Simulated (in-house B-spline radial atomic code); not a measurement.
# Md II (Md+): [Kr] (4d3/2)3 (4d5/2)6 4f14 5s2 5p6 5d10 5f13 6s2 6p6 7s2 (with a hole in an inner shell)

Level of theory: Dirac-Kohn-Sham PBE0, spherical fractional occupations, Fermi nucleus of rms radius 5.89206 fm; calculated with an all-electron radial atomic-structure program (B-spline basis).

Effective charges: Z_r = [3n² - l(l+1)]/(2<r>) from the radius, Z_e = n√(-2ε) from the energy, and Slater's rules. Values are occupation-weighted means over j. An effective charge above Z reflects the relativistic contraction of the inner shells.

```
shell  electrons   ε (eV)  <r> (bohr)     Z_r     Z_e  Slater
   1s          2  -146040     0.01181  126.97  103.61  100.70
   2s          2   -28389     0.04865  123.33   91.36   96.85
   2p          6   -23391     0.04647  107.61   82.93   96.85
   3s          2  -7426.8      0.1273  106.05   70.09   89.75
   3p          6  -6038.7      0.1325   94.33   63.20   89.75
   3d         10  -4735.4      0.1231   85.32   55.97   79.85
   4s          2  -2026.7      0.2739   87.61   48.82   73.25
   4p          6    -1564      0.2962   77.65   42.89   73.25
   4d          9  -1074.8      0.3095   67.86   35.55   62.20
   4f         14  -636.69      0.2976   60.48   27.36   51.45
   5s          2  -484.21      0.5539   67.71   29.83   44.20
   5p          6  -331.18      0.6224   58.64   24.67   44.20
   5d         10  -164.97      0.7221   47.78   17.41   30.85
   6s          2  -77.887       1.216   44.41   14.36   13.20
   6p          6  -40.804       1.523   34.80   10.39   13.20
   5f         13  -21.834       1.012   31.12    6.33   19.80
   7s          2  -11.831       3.282   22.40    6.53    3.85
```

The least bound orbital is 7s1/2 at -11.83 eV, and it is also the most diffuse (<r> = 3.282 bohr). The part-filled 4d shell lies below the filled 7s shell in orbital energy.

For the 1s electron the small component carries 15.9 % of the norm, the zero-frequency Breit interaction raises the level by 713.5 eV, self-energy by 518.8 eV, and vacuum polarisation lowers it by 150.1 eV.

Caution: exact exchange at fractional occupations of open shells leaves self-interaction of up to several eV.

The run behind this took 1.3 s of wall time on one thread (processor not recorded).
